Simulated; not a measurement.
Neutral meitnerium inside a hard spherical wall (all orbitals vanish at R), configuration held at [Rn] 5f14 6d7 7s2 and not refilled when levels cross. All-electron calculation, scalar-relativistic Kohn-Sham, PBE, spin-polarised, spherical densities, finite nucleus; open shells are filled with parallel spins first (spin-orbit coupling, left out, can overturn this in heavy ions); Fermi nuclear charge, rms radius 6.02 fm (estimated from 0.836 A^(1/3) + 0.57 fm). Program: a radial shooting solver on a logarithmic mesh with Libxc functionals. Eigenvalues in eV for spin up, with the zero of energy where the potential of the charges vanishes at infinity; a dash marks a level that is unbound or too diffuse for the functional's potential to be trusted. A positive occupied level is held by the wall or, in an anion where self-interaction has pushed it up, behind a barrier. The pressure on the wall is -dE/dV.

| R (bohr) | E (hartree) | kinetic (hartree) | e(6p) | e(5f) | e(7s) | e(6d) | e(7p, empty) | e(7d, empty) | pressure (GPa) |
|---|---|---|---|---|---|---|---|---|---|
| free | -43589.3718 | 56377.888 | -51.135 | -50.050 | -8.606 | -6.576 | - | - | 0 |
| 15 | -43589.3718 | 56377.888 | -51.135 | -50.050 | -8.606 | -6.576 | -1.193 | - | < 0.0001 |
| 10 | -43589.3717 | 56377.889 | -51.126 | -50.042 | -8.600 | -6.569 | -1.082 | 2.921 | 0.00294 |
| 8 | -43589.3702 | 56377.905 | -51.045 | -49.959 | -8.536 | -6.496 | -0.731 | 4.821 | 0.0785 |
| 7 | -43589.3655 | 56377.949 | -50.857 | -49.766 | -8.384 | -6.330 | -0.217 | 6.753 | 0.426 |
| 6 | -43589.3456 | 56378.107 | -50.313 | -49.200 | -7.921 | -5.849 | 0.965 | 10.226 | 2.44 |
| 5 | -43589.2594 | 56378.671 | -48.783 | -47.576 | -6.487 | -4.482 | 3.941 | 17.200 | 15.5 |
| 4 | -43588.8575 | 56380.825 | -44.618 | -42.989 | -1.730 | -0.526 | 12.515 | 33.474 | 118 |
| 3 | -43586.6276 | 56390.967 | -33.227 | -29.768 | 17.077 | 12.324 | 42.904 | 80.105 | 1290 |
| 2.5 | -43582.1502 | 56410.140 | -19.541 | -14.026 | 47.126 | 30.164 | 86.939 | 138.96 | 5600 |

Time and hardware: 10 timed runs behind this needed 0.33 to 0.38 s of wall time each (median 0.35 s), on one thread (processor not recorded).
